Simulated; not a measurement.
The gradient vanishes at this geometry of CrH2 (point group C2v).

```xyz
3

Cr    -0.0151     0.0245    -0.6215
H      1.3225     0.0328     0.2806
H     -1.3073    -0.0572     0.3409
```
Charge 0, spin multiplicity 1.

Problem. Is this stationary point a minimum or a saddle point for PBE/def2-TZVP, unrestricted? Give the evidence from the Hessian.

Solution. Minimum. Modes (cm⁻¹): 640, 1743, 1764. At this level the state lies 1.70 eV above the end found at multiplicity 5. With <S²> = 1.99, this M_S = 0 solution mixes singlet and higher spin states and is not a pure singlet.
